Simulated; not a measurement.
Reactions of CH₃NaS, SMILES `C[S][Na]`.

Isolated molecules relaxed with PBE0-D4/def2-TZVP; ΔE leaves out vibrations. CCSD(T)/CBS adds triple-zeta CCSD(T) − MP2 to the extrapolated MP2 energy (def2 sets, frozen cores). This one scheme is used for every species. def2 core potentials past Kr. For Na, Sb, Ti outer-core shells are correlated without core-valence functions, which leaves a few kJ/mol of doubt a bond. Scalar relativity is left out up to krypton. Each species was taken in one conformer, which may not be the lowest.

| reaction | CCSD(T)/CBS(def2) (kJ/mol) |
| --- | --- |
| `C[S][Na]` + `[OH][SbH][SiH3]` → `C[O][SbH][SiH3]` + `[Na][SH]` | 15 |
| `C[S][Na]` + `C[Si](O)(O)F` → `CO[Si](C)(O)F` + `[Na][SH]` | 17 |
| `C[S][Na]` + `[OH][Ti]([Cl])([Cl])[Cl]` → `[Na][Cl]` + `C[S][Ti]([OH])([Cl])[Cl]` | -65 |
| `C[S][Na]` + HCl → `[Na][Cl]` + CH₃SH | ? |
| `C[S][Na]` + `CC(N)F` → `[CH3][Na]` + `CSC(N)F` | 186 |

Task: Fill in the missing values. (An estimate is asked.)

Result: The calculation gave: `C[S][Na]` + HCl → `[Na][Cl]` + CH₃SH: -105.4 kJ/mol.

Largest T1 diagnostic: 0.025, for `C[S][Ti]([OH])([Cl])[Cl]`, so its coupled-cluster energy is less sure.

Wall-clock times of runs on species here: PBE0-D4/def2-TZVP vibrational analysis (11 runs), 1.5 s to 2.7 min each. They ran on 2 to 4 threads of various AMD EPYC, Arm Neoverse and Intel Xeon processors (where recorded), plus one NVIDIA H100 GPU for one of the runs. Some shared hosts and GPUs; development build.
